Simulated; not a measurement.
The cluster Si6C. Charge 0, multiplicity 1. Geometry PBE0-D4/def2-SVP, basis def2-TZVP.

```xyz
7

Si    0.7368   -1.0984    1.8161
Si   -2.1739    0.1363    0.5515
Si    1.1385    0.5537   -2.0801
Si   -0.6676    1.2211   -0.7865
Si   -0.2554   -1.2603   -0.6428
Si    1.5645    0.2742    0.1829
C    -0.3430    0.1734    0.9589
```

| run | HOMO (eV) | LUMO (eV) |
| --- | --- | --- |
| A | -6.23 | -2.59 |
| B | -5.58 | -3.13 |
| C | -5.40 | -3.26 |
| D | -5.51 | -3.41 |
| E | -5.59 | -3.23 |

The structure comes from a short search, and lower isomers may exist.

The runs used B97M-V, LDA (SPW92), PBE, PBE0, r2SCAN. Estimate which is which.

A PBE0 (25 % exact exchange); B B97M-V (0 % exact exchange); C PBE (0 % exact exchange); D LDA (SPW92) (0 % exact exchange); E r2SCAN (0 % exact exchange). Exact exchange lowers occupied and raises empty levels; among semilocal functionals meta-GGAs tend to open the gap a little, and such runs are hard to tell apart. The gap grows from 2.10 eV (LDA (SPW92)) to 3.63 eV (PBE0).

Run times: 5 timed runs behind this (inputs of 7 atoms) took 2.4 to 10 s of wall time each (median 6.5 s), on 4 threads of Intel Xeon Platinum 8375C. The hosts were shared, so the times are rough. The program was a development build.
